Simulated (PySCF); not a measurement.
Compound: Cu(acnac)(SMe2), C₇H₁₄CuNOS (singlet state).
SMILES: `CC1=CC(C)=[NH]->[Cu]([O]1)<-[S](C)C`

The closed-shell ground state was solved at several levels (PySCF, density fitting, gas phase, non-relativistic). Geometry: PBE0-D3(BJ)/def2-SVP; no solvent, vibrations or thermal averaging.

```tsv
level	basis functions	total energy (Eh)	HOMO (eV)	LUMO (eV)	gap (eV)	dipole (D)
PBE/pcSseg-1 (pcSseg-2 on Cu)	320	-2442.9956	-3.68	-1.19	2.49	1.18
PBE0/pcSseg-1 (pcSseg-2 on Cu)	320	-2443.0436	-5.15	-0.28	4.87	1.19
B3LYP/pcSseg-1 (pcSseg-2 on Cu)	320	-2443.9899	-4.90	-0.47	4.43	1.19
```

(1) What might CAM-B3LYP/def2-SVPD (356 basis functions) give for the same quantities?

(2) Over all these levels, which gives the widest orbital gap and which the narrowest?

(3) In the pcSseg-1 (pcSseg-2 on Cu) basis, how does the gap go with the fixed share of exact exchange?

(4) How far do the dipole and the HOMO energy spread over the levels?

## Answers

(1) Total energy -2443.2082 Eh, HOMO -6.65 eV, LUMO 0.60 eV, gap 7.25 eV, dipole 1.10 D.

(2) CAM-B3LYP/def2-SVPD (range-separated hybrid) has the widest, 7.25 eV, and PBE/pcSseg-1 (pcSseg-2 on Cu) (GGA) the narrowest, 2.49 eV. Functional and basis both differ between the two, so the spread mixes both effects.

(3) PBE (0 %) 2.49 eV; B3LYP (20 %) 4.43 eV; PBE0 (25 %) 4.87 eV. Each rise in the share widens the gap here.

(4) The dipole runs from 1.10 to 1.19 D (mean 1.17 D) and the HOMO from -6.65 to -3.68 eV.

Wall time of the runs with 25 atoms in the input: B3LYP/pcSseg-1 Cu:pcSseg-2 NMR shielding, 38 s; PBE0/pcSseg-1 Cu:pcSseg-2 NMR shielding, 54 s; PBE/pcSseg-1 Cu:pcSseg-2 NMR shielding, 59 s; TDDFT CAM-B3LYP/def2-SVPD, 1.7 min. They ran on 2 threads of AMD EPYC 9R45. This isn't a like-for-like benchmark. The hosts were shared, so the times are rough.
